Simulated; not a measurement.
O2+, 6 electrons, occupied as [He] 2s2 2p1.5 3s0.5 (fractional occupations, a model configuration). Calculated with a radial shooting solver on a logarithmic mesh with Libxc functionals: non-relativistic Kohn-Sham, PBE, spin-polarised, spherical densities, point nucleus; open shells are filled with parallel spins first.

Unscreened Slater integrals over Kohn-Sham orbitals (eV). They are taken over the spin-up orbitals.

integral,value
"F0(3s,3s)",8.1623
"F0(3s,2p)",10.692
"G1(3s,2p)",0.92637
"F0(3s,2s)",10.625
"G0(3s,2s)",0.72622
"F0(3s,1s)",11.895
"G0(3s,1s)",0.38572
"F0(2p,2p)",26.075
"F2(2p,2p)",12.146
"F0(2p,2s)",25.193
"G1(2p,2s)",15.269
"F0(2p,1s)",36.401
"G1(2p,1s)",4.6564
"F0(2s,2s)",24.631
"F0(2s,1s)",34.663
"G0(2s,1s)",2.8326
"F0(1s,1s)",128.44

Derived for the open shells (J is the average intra-shell exchange parameter used in DFT+U). 2p: J = F2/5 = 2.429 eV.

Run time: the calculation behind this took 0.07 s (wall time) on one thread of Arm Neoverse V2. The host was shared with other jobs, which can slow a run.
